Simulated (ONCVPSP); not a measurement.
Cm, ONCV: configuration errors across variants

ONCVPSP 4.0.1 input, shortened (lines: element, Z, core and valence counts, functional; n l f; lmax; l rc ep ncon nbas qcut; lloc lpopt rc5 dvloc0; l nproj debl; icmod fcfact rcfact), PBE, scalar-relativistic:

```
  Cm 96.00   13    6        4      upf
    1    0    2.00
    2    0    2.00
    2    1    6.00
    3    0    2.00
    3    1    6.00
    3    2   10.00
    4    0    2.00
    4    1    6.00
    4    2   10.00
    4    3   14.00
    5    0    2.00
    5    1    6.00
    5    2   10.00
    5    3    7.00
    6    0    2.00
    6    1    6.00
    6    2    1.00
    7    0    1.75
    7    1    0.25
    3
    0    2.15    0.00    4    7    4.60
    1    3.05    0.00    5    8    5.30
    2    4.00    0.00    4    9    4.10
    3    1.50    0.00    4    9   12.50
    4    5    1.00    0.00
    0    2    3.40
    1    2    0.90
    2    2    0.70
    3    1    2.20
    1    0.30    0.00
```

All-electron excitation energies from the reference (eV): (1) 5f7 6s2 6p6 6d1 7s2 7p0 -0.861; (2) 5f7 6s2 6p6 6d1 7s1 7p0 6.281; (3) 5f7 6s2 6p6 6d1 7s0 7p0 19.113; (4) 5f8 6s2 6p6 6d0 7s1 7p0 2.152.

1 further variants failed, have other tests or too few solved ones, and are left out.

A true bound ghost makes a file unfit for plane-wave use even where its test errors are small: the radial tests pick states by their node count and pass the ghost by.

Errors AE − PS in meV (a dash: test not solved or not reliable):

```tsv
change	(1)	(2)	(3)	(4)	bound ghosts	GHOST(+) flags above zero
base	+0.5	-4.4	-16	-79	s, p, d	none
f: rc 1.74	+0.4	-4.4	-17	-69	s, p, d	f
f: nproj 2	+0.5	-4.4	-16	-77	s, p, d	none
f: ncon 3, nbas 8	+0.5	-4.4	-17	-78	s, p, d	none
all radii but the core radius scaled by about 1.19 (s 2.56, p 3.64, d 4.76, f 1.78 bohr); local potential polynomial inside 1.20 bohr (lpopt 5, dvloc0 0 Ha)	+0.4	-5.6	-26	-72	s, p	d
local potential polynomial inside 1.00 bohr (lpopt 5, dvloc0 -0.5 Ha)	+0.5	-4.4	-16	-79	s, p, d	f
```

Give the same row for: p: nbas 9.

+0.5, -4.4, -16, -78; bound ghosts: s, p, d; GHOST(+) flags above zero: none.

Cost: 6 timed runs behind this needed 5.4 to 6.1 s of wall time each (median 5.5 s), on one thread (processor not recorded).
